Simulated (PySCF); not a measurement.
Here is a job for PySCF.
```python
from pyscf import gto, scf, dft, tdscf

mol = gto.M(
    atom='''
C    -1.873852   -0.084499    0.257477
C    -0.476944   -0.525002   -0.155554
N     0.482265    0.534729    0.093685
C     1.838225    0.165589   -0.249597
H    -2.132855    0.840785   -0.249683
H    -2.602713   -0.847502   -0.003048
H    -1.919139    0.086098    1.331324
H    -0.211718   -1.461788    0.370072
H    -0.457995   -0.733703   -1.230184
H     0.438470    0.802092    1.073568
H     2.503164    0.994260   -0.012894
H     1.886784   -0.023885   -1.322570
H     2.195580   -0.735988    0.273658
''',
    basis='6-31g',
    charge=0,
    spin=0,
    verbose=4,
)

mf = dft.RKS(mol)
mf.xc = 'b3lyp'
mf.kernel()
td = mf.TDA()
td.nstates = 5
td.kernel()
td.analyze()
```

### Question
What does this run give for the number of basis functions, dipole moment, HOMO energy, lowest excitation energy found, HOMO-LUMO gap, total energy?

### Answer

The number of basis functions comes out as 54. The dipole moment comes out as 1.13 D and the HOMO energy comes out as -5.60 eV. The lowest excitation energy found is 6.75 eV. The HOMO-LUMO gap is 7.96 eV and the total energy is -174.4283 Eh.

### Question
Roughly what does it cost on one core?

### Answer
roughly 40 core-seconds.
